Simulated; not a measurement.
Problem. Ionisation ladder of astatine, from At22+ to At43+. Each ion is in the ground configuration listed by NIST, and IE = E(next ion) - E(this ion). All-electron calculation, scalar-relativistic Kohn-Sham, LDA (Slater exchange, VWN5 correlation), spin-polarised, spherical densities, finite nucleus; open shells are filled with parallel spins first (spin-orbit coupling, left out, can overturn this in heavy ions); Fermi nuclear charge, rms radius 5.5391 fm. Program: a radial shooting solver on a logarithmic mesh with Libxc functionals.

species           configuration  IE, Delta-SCF (eV)  -e(HOMO) (eV)     HOMO
At22+    [Kr] 4d10 4f14 5s2 5p1              591.96         578.47    5p up
At23+        [Kr] 4d10 4f14 5s2              705.08         690.49       5s
At24+        [Kr] 4d10 4f14 5s1              737.88         723.17    5s up
At25+            [Kr] 4d10 4f14              843.92         818.15       4f
At26+            [Kr] 4d10 4f13              896.56         870.26  4f down
At27+            [Kr] 4d10 4f12              950.30         923.47  4f down
At28+            [Kr] 4d10 4f11              1005.1         977.76  4f down
At29+            [Kr] 4d10 4f10                   ?         1033.1  4f down
At30+             [Kr] 4d10 4f9              1117.8         1089.5  4f down
At31+             [Kr] 4d10 4f8              1175.6         1146.8  4f down
At32+             [Kr] 4d10 4f7              1248.4         1218.7    4f up
At33+             [Kr] 4d10 4f6                   ?         1279.0    4f up
At34+             [Kr] 4d10 4f5              1370.9         1340.2    4f up
At35+             [Kr] 4d10 4f4              1433.6         1402.5    4f up
At36+             [Kr] 4d10 4f3              1497.3         1465.7    4f up
At37+             [Kr] 4d10 4f2              1561.9         1529.9    4f up
At38+             [Kr] 4d10 4f1              1627.4         1595.0    4f up
At39+                 [Kr] 4d10              1963.5         1933.8       4d
At40+                  [Kr] 4d9                   ?         1995.9  4d down
At41+                  [Kr] 4d8                   ?         2058.4  4d down
At42+                  [Kr] 4d7              2151.4         2121.2  4d down
At43+                  [Kr] 4d6              2214.8         2184.5  4d down

Estimate the withheld Delta-SCF values.

Solution. At29+: 1060.9 eV (NIST 1050); At33+: 1309.2 eV (NIST 1320); At40+: 2025.7 eV (NIST 2007); At41+: 2088.4 eV (NIST 2071).

Run times: 23 timed runs behind this needed 0.18 to 0.26 s of wall time each (median 0.21 s), on one thread (processor not recorded).
